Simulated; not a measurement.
Valence configurations of neutral berkelium (all share [Rn]). All-electron calculation, scalar-relativistic Kohn-Sham, PBE, spin-unpolarised, spherical densities, finite nucleus; Fermi nuclear charge, rms radius 5.82 fm (estimated from 0.836 A^(1/3) + 0.57 fm). Program: a radial shooting solver on a logarithmic mesh with Libxc functionals. Energies are relative to 5f9 7s2; eigenvalues in eV.

| valence | E (eV) | e(5f) | e(6d) | e(7p) | e(7s) |
|---|---|---|---|---|---|
| 5f9 7s2 | 0.000 | -3.602 | - | - | -3.930 |
| 5f9.5 7s1.5 | 0.558 | -1.519 | - | - | -3.455 |
| 5f9 6d0.5 7s1.5 | 1.512 | -3.453 | -0.875 | - | -3.906 |
| 5f9 7s1.5 7p0.5 | 1.550 | -4.499 | - | -1.308 | -4.490 |
| 5f8.5 7s2 7p0.5 | 2.041 | -6.872 | - | -1.457 | -4.981 |
| 5f9 6d1 7s1 | 3.027 | -3.365 | -0.880 | - | -3.915 |
| 5f9 7s1 7p1 | 3.175 | -5.331 | - | -1.661 | -4.982 |
| 5f8 7s2 7p1 | 5.496 | -10.266 | - | -1.945 | -5.960 |
| 5f7 7s2 7p2 | 16.932 | -17.331 | - | -2.827 | -7.784 |

NIST lists [Rn] 5f9 7s2 as the ground configuration; this level of theory agrees among the configurations tried. The energies are those of spherical spin-averaged densities, not of single terms. No valid solution was reached for [Rn] 5f10 7s1.

Time and hardware: 10 timed runs behind this (1 unconverged or failed) lasted 0.19 to 2.2 s of wall time each (median 0.22 s), on one thread (processor not recorded).
